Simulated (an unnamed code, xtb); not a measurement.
Final energies of [H6NSi2]−, multiplicity 1 in kcal/mol relative to the start "bond Si1-H6 stretched by 0.5 A", each level at its own relaxed geometry (xtb for GFN2-xTB, else the unnamed code in def2-TZVPD; the unnamed code runs restricted). A star marks a level that ends at another structure (bonds, symmetry or shape) than PBE0. A few starts can't show that the lowest structure is among them.

The structure taken as zero, at PBE0/def2-TZVPD:

```xyz
9

Si     1.5363    -0.2381     0.0390
N      0.0047    -0.2361    -0.5551
Si    -1.5352     0.1841    -0.1666
H      2.5484    -0.8350    -0.9140
H      2.1560     1.1101     0.3725
H      1.7873    -1.0226     1.3176
H     -2.1530    -0.4814     1.0535
H     -2.5367    -0.1358    -1.2546
H     -1.8080     1.6550     0.1074
```
Charge -1, spin multiplicity 1.

| start | ends at PBE0 as | GFN2-xTB | PBE | PBE0 |
|---|---|---|---|---|
| positions of Si1 and N2 exchanged | lost Si–H, Si–H, Si–H, N–Si; formed Si–Si, N–H, N–H, N–H (bonds: 3 H–N, 3 H–Si, 1 N–Si, 1 Si–Si) (C1) | 64.1* | 65.9 | ___ |
| bond Si1-H6 stretched by 0.5 A | same bonds (Cs) | 0.0 | 0.0 | 0.0 |

Task: Estimate the withheld PBE0 energies.

Result: 
- positions of Si1 and N2 exchanged, PBE0: 70.0

* positions of Si1 and N2 exchanged, GFN2-xTB: N[SiH-][SiH3] (C1).
